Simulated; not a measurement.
Consider the ligand exchange at the Si–N bond: `C=N[SiH2]N[SiH3]` + `NBO` → `NBO[SiH3]` + `C=N[SiH2]N`.

Isolated molecules relaxed with PBE0-D4/def2-TZVP; ΔE leaves out vibrations. CCSD(T)/CBS adds triple-zeta CCSD(T) − MP2 to the extrapolated MP2 energy (def2 sets, frozen cores). This one scheme is used for every species. Functionals use def2-TZVPP. HSE06 is defined as in plane-wave codes. One conformer a species, not always the lowest.

Q: Is it downhill or uphill in electronic energy at CCSD(T)/CBS, and by how much? (Estimate.)

A: The calculation gave: Downhill: ΔE = -8.1 kcal/mol.

Q: What do these levels give: PBE-QIDH, HSE06, BHLYP, MP2/def2-SVP, HF/def2-TZVPP, SCS-MP2/def2-QZVPP? (An estimate is asked.)

A: The calculation gave: PBE-QIDH -7.8, HSE06 -7.7, BHLYP -9.9, MP2/def2-SVP -6.1, HF/def2-TZVPP -10.9, SCS-MP2/def2-QZVPP -8.6 kcal/mol.

Largest T1 diagnostic among the species: 0.012.

Leaving LDA and LC-ωPBE aside and taking each functional with its dispersion term where it has one, the values, not all of them listed here, spread over 2.9 kcal/mol, from B2PLYP to revPBE-D4. At CCSD(T), def2-SVP lies +2.0 kcal/mol from the extrapolated value and def2-TZVPP +0.0 kcal/mol.

Wall times of runs on species here (7 to 13 atoms): revPBE-D4/def2-TZVPP single point (4 runs), 1.8 to 2.5 s each; PBE0-D4/def2-TZVP vibrational analysis (4 runs), 62 s to 3.5 min each. They ran on 2 to 4 threads of various AMD EPYC and Intel Xeon processors (where recorded). Some hosts were shared, so the times are rough. The program was a development build.
